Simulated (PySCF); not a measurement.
All values below come from TPSSh-D3(BJ)/def2-TZVP // TPSS-D3(BJ)/def2-SVP (PySCF). Isolated molecules, 0 K electronic values unless said otherwise. One relaxed conformer stands for a flexible species; it need not be the lowest. 

Reference species: [Nb(=O)(F)3] (neutral, multiplicity 1).

The HOMO is -9.65 eV and the coordination number comes out as 4. The charge on the central atom (Mulliken) comes out as 1.88 e.

Changed species: [Nb(=O)(OCH3)3] (X = OCH3; the reference has X = F).

Problem. Give the shifts of the HOMO, coordination number and charge on the central atom (Mulliken).

Solution. the HOMO rises by 2.38 eV, to -7.27 eV; the coordination number stays essentially unchanged; the charge on the central atom (Mulliken) drops by 0.09 e, to 1.79 e.
